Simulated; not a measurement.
Trial structure: C2H3Ge (charge +1), drawn as [C+]#[C][GeH3].

```xyz
6

C      1.2985     0.0302     0.0104
C      2.6098     0.0368     0.0267
Ge    -0.6120    -0.0023    -0.0288
H     -1.0701    -0.6737     1.3013
H     -1.1430     1.4454    -0.0696
H     -1.0831    -0.8366    -1.2400
```
Charge +1, spin multiplicity 1.

Question: Describe the outcome of relaxing it with PBE/def2-TZVP, restricted as run.

Answer: After 29 energy evaluations the energy has fallen by 602.7 kJ/mol and it rearranges. Against the intended bonding: No longer counted as bonds: C1–Ge3 (1.91 → 3.05 Å), Ge3–H5 (1.54 → 4.13 Å). Newly counted as bonds: C1–H5 (2.82 → 1.08 Å), C2–Ge3 (3.22 → 1.83 Å). The end point (C2v): minimum.

Final geometry:
```xyz
6

C      0.9891     1.4938    -0.0126
C      0.3141     0.4746    -0.0039
Ge    -0.6946    -1.0490     0.0089
H     -1.3180    -1.4995     1.3330
H      1.5851     2.3937    -0.0201
H     -0.8757    -1.8139    -1.3053
```

Another start of this set ends 158.2 kJ/mol lower at this level (bonds 1 C–C, 2 C–Ge, 3 C–H; Cs). Bonds are judged by distance (1.2 times the sum of covalent radii, 1.32 for bridging hydrogen, 1.5 where pieces are held stiffly; atoms across a flat four-ring of two O, N, S or halogen bridges, and doubly bridged s-block atoms, are not joined).
